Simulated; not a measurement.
Task: Coulomb parameter of the 5d shell of the tantalum ion Ta+ in the model configuration [Xe] 4f14 5d2.5 6s1.5, as a second difference U = [E(n + 0.5) + E(n - 0.5) - 2 E(n)] / (0.5)^2 with all orbitals relaxed. "Bare": the charge of the atom changes with n. "Screened": the 6s shell takes up the change at fixed total charge, which measures U(5d,5d) + U(6s,6s) - 2 U(5d,6s). Method: Dirac Kohn-Sham, BLYP, spin-unpolarised, spherical densities, finite nucleus; open shells are shared between the two j in proportion to 2j + 1; Fermi nuclear charge, rms radius 5.3507 fm; computed with a radial shooting solver on a logarithmic mesh with Libxc functionals. Estimate both.

Result: U(bare) = 9.190 eV, U(screened by 6s) = 0.745 eV.

Run times: 5 timed runs behind this took 0.14 to 0.15 s of wall time each (median 0.14 s), on one thread (processor not recorded).
